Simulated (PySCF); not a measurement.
C5H5B.
InChI=1S/C5H5B/c1-2-3-4-5-6/h6H2,1H3

The closed-shell ground state was solved at several levels (PySCF, density fitting, gas phase, non-relativistic). Isolated species at its PBE0-D3(BJ)/def2-SVP geometry, gas phase.

```csv
level,basis functions,total energy (Eh),HOMO (eV),LUMO (eV),gap (eV),dipole (D)
PBE0/def2-TZVP,216,-218.0558,-7.02,-2.55,4.47,3.17
PBE0/cc-pVTZ,250,-218.0514,-7.01,-2.54,4.47,3.20
"PBE0/6-311+G(2d,p)",192,-218.0374,-7.04,-2.57,4.47,3.17
B3LYP/pcJ-1,212,-218.2850,-6.86,-2.73,4.13,3.19
PBE0/aug-cc-pVDZ,183,-217.9997,-7.01,-2.55,4.46,3.16
PBE0/def2-SVP,109,-217.8227,-7.00,-2.51,4.49,3.18
PBE0/cc-pVDZ,109,-217.9926,-6.92,-2.45,4.47,3.21
PBE0/IGLO-III,260,-218.0589,-7.03,-2.57,4.46,3.17
PBE0/6-31G*,94,-217.9771,-6.79,-2.28,4.51,3.19
B3LYP/def2-SVPD,160,-218.1206,-6.84,-2.72,4.12,3.17
```

Question: Estimate the row for PBE0/pcSseg-0, a basis of 64 functions; the other rows only guide the guess.

Answer: Total energy -217.5175 Eh, HOMO -7.18 eV, LUMO -2.61 eV, gap 4.57 eV, dipole 3.20 D.

Question: How much does the basis alone move the frontier levels among the 9 PBE0 rows (the withheld one included)?

Answer: The HOMO by 0.39 eV and the LUMO by 0.33 eV. By rising basis size (HOMO, LUMO in eV): pcSseg-0 -7.18, -2.61; 6-31G* -6.79, -2.28; def2-SVP -7.00, -2.51; cc-pVDZ -6.92, -2.45; aug-cc-pVDZ -7.01, -2.55; 6-311+G(2d,p) -7.04, -2.57; def2-TZVP -7.02, -2.55; cc-pVTZ -7.01, -2.54; IGLO-III -7.03, -2.57.

Question: How far do the dipole and the HOMO energy spread over the levels?

Answer: The dipole runs from 3.16 to 3.21 D (mean 3.18 D) and the HOMO from -7.18 to -6.79 eV.

Time and hardware: 11 timed runs behind this (inputs of 11 atoms) took 4.4 to 66 s of wall time each (median 18 s), on one thread of Arm Neoverse V2. Of these: PBE0/pcSseg-0 NMR shielding, 4.4 s; PBE0/def2-SVP NMR shielding, 7.3 s; PBE0/6-311+G(2d,p) NMR shielding, 18 s; PBE0/def2-TZVP NMR shielding, 23 s; PBE0/cc-pVTZ NMR shielding, 27 s; TDDFT B3LYP/def2-SVPD, 66 s. Each time covers all that its run computed. The hosts were shared with other jobs, which can slow a run.
